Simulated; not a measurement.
Species: Ag3+. Configuration: [Kr] 4d8 (the NIST ground configuration).

Method: Dirac Kohn-Sham, AM05, spin-unpolarised, spherical densities, finite nucleus; open shells fill j = l - 1/2 first; Fermi nuclear charge, rms radius 4.5454 fm; computed with a radial shooting solver on a logarithmic mesh with Libxc functionals.

Energy parts (eV):
| part | energy |
|---|---|
| total | -144493.706 |
| kinetic | 151183.228 |
| electron-nucleus | -348856.227 |
| Hartree | 57083.336 |
| exchange-correlation | -3904.043 |

Orbitals (lengths in bohr, moments of r in powers of bohr; <r^-3> diverges for s and p1/2):
orbital  occ.  eigenvalue (eV)  <r^-3>  small-component weight
1s1/2       2        -25324.25       -                2.96e-02
2s1/2       2        -3762.238       -                6.19e-03
2p1/2       2        -3500.301       -                6.21e-03
2p3/2       4        -3325.300    3490                5.96e-03
3s1/2       2        -721.3714       -                1.74e-03
3p1/2       2        -617.1459       -                1.69e-03
3p3/2       4        -586.2393   626.7                1.62e-03
3d3/2       4        -401.3551   96.38                1.51e-03
3d5/2       6        -395.1228   90.72                1.49e-03
4s1/2       2        -133.3498       -                4.49e-04
4p1/2       2        -100.2281       -                3.94e-04
4p3/2       4         -94.9747   106.5                3.75e-04
4d3/2       4         -44.0714   10.68                2.46e-04
4d5/2       4         -43.3979   9.967                2.41e-04

The highest occupied level is 4d5/2 at -43.398 eV. The density falls to 0.001 e/bohr^3 at r = 3.07 bohr. The electron density at the nucleus is 1.452e+05 e/bohr^3.

Run time: the run behind this took 0.12 s (wall time) on one thread (processor not recorded).
